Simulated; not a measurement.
All-electron atom: Rg22+ in [Xe] 4f14 5d10 5f(5/2: 6, 7/2: 4) 6s1 (not the ground configuration).

Calculated with a radial shooting solver on a logarithmic mesh with Libxc functionals: Dirac Kohn-Sham, relativistic LDA (MacDonald-Vosko exchange, VWN5 correlation), spin-unpolarised, spherical densities, finite nucleus; Fermi nuclear charge, rms radius 6.05 fm (estimated from 0.836 A^(1/3) + 0.57 fm).

Energy parts (Ry):
| part | energy |
|---|---|
| total | -91710.8451 |
| kinetic | 128783.6348 |
| electron-nucleus | -248988.6655 |
| Hartree | 29497.8795 |
| exchange-correlation | -1003.6939 |

Orbitals (lengths in bohr, moments of r in powers of bohr; <r^-3> diverges for s and p1/2):
orbital  occ.  eigenvalue (Ry)  <r^-3>       <r^4>      <r>
1s1/2       2        -13636.63       -   6.776e-08  0.01006
2s1/2       2        -2788.285       -   8.177e-06  0.04125
2p1/2       2        -2716.963       -   4.286e-06  0.03212
2p3/2       4        -1974.965   70630  0.00001238  0.04524
3s1/2       2        -772.3864       -   0.0002933   0.1091
3p1/2       2        -737.6147       -   0.0002366   0.1009
3p3/2       4        -558.2668   19130   0.0005077   0.1242
3d3/2       4        -503.9115    3477   0.0003050   0.1058
3d5/2       6        -472.6134    2338   0.0003707   0.1122
4s1/2       2        -245.0268       -    0.005491   0.2338
4p1/2       2        -228.0379       -    0.005285   0.2292
4p3/2       4        -176.9394    5603     0.01019   0.2719
4d3/2       4        -150.4868   995.9    0.009620   0.2629
4d5/2       6        -142.0649   645.8     0.01127   0.2743
4f5/2       6        -107.1637   176.1    0.009194   0.2532
4f7/2       8        -104.6761   159.8    0.009895   0.2585
5s1/2       2        -88.79972       -     0.07722   0.4596
5p1/2       2        -81.18014       -     0.08366   0.4664
5p3/2       4        -66.16130    1657      0.1545   0.5456
5d3/2       4        -54.90565   271.7      0.1927   0.5705
5d5/2       6        -52.65128   174.2      0.2226   0.5923
5f5/2       6        -38.99935   39.05      0.3416   0.6472
5f7/2       4        -38.45901   35.28      0.3627   0.6577
6s1/2       1        -41.16435       -      0.8851   0.8575

The highest occupied level is 5f7/2 at -523.26 eV. The electron density at the nucleus is 3.125e+07 e/bohr^3. Summed over all electrons, <r^2> = 14.55 bohr^2, which gives a Langevin (diamagnetic) susceptibility term of -11.5 x 10^-6 cm^3/mol.

Timing: the run behind this took 0.16 s on one thread (processor not recorded).
